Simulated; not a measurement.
Q: Ac VI, 84 electrons, occupied as [Hg] 6p4 (the NIST ground configuration). Method: Dirac Kohn-Sham, PBE, spin-unpolarised, spherical densities, point nucleus; open shells are shared between the two j in proportion to 2j + 1; computed with a radial shooting solver on a logarithmic mesh with Libxc functionals.

Spin-orbit splittings of the eigenvalues, e(l+1/2) - e(l-1/2), with zeta = 2 splitting/(2l+1) and mean radii in bohr:

shell  occ.  splitting (eV)  zeta (eV)  <r> j=l-1/2  <r> j=l+1/2
2p        6            3251       2168      0.04832      0.05815
3p        6               ?          ?       0.1455       0.1632
3d       10           153.1      61.24       0.1410       0.1463
4p        6           190.2      126.8       0.3365       0.3723
4d       10           35.25      14.10       0.3709       0.3819
4f       14           8.880      2.537       0.3760       0.3815
5p        6           42.77      28.51       0.7472       0.8266
5d       10           6.242      2.497       0.9395       0.9680
6p        4           8.061      5.374        1.702        1.874

Estimate the 3p splitting.

A: 742.5 eV (zeta = 495.0 eV).

Run time: the run behind this took 0.24 s (wall time) on one thread (processor not recorded).
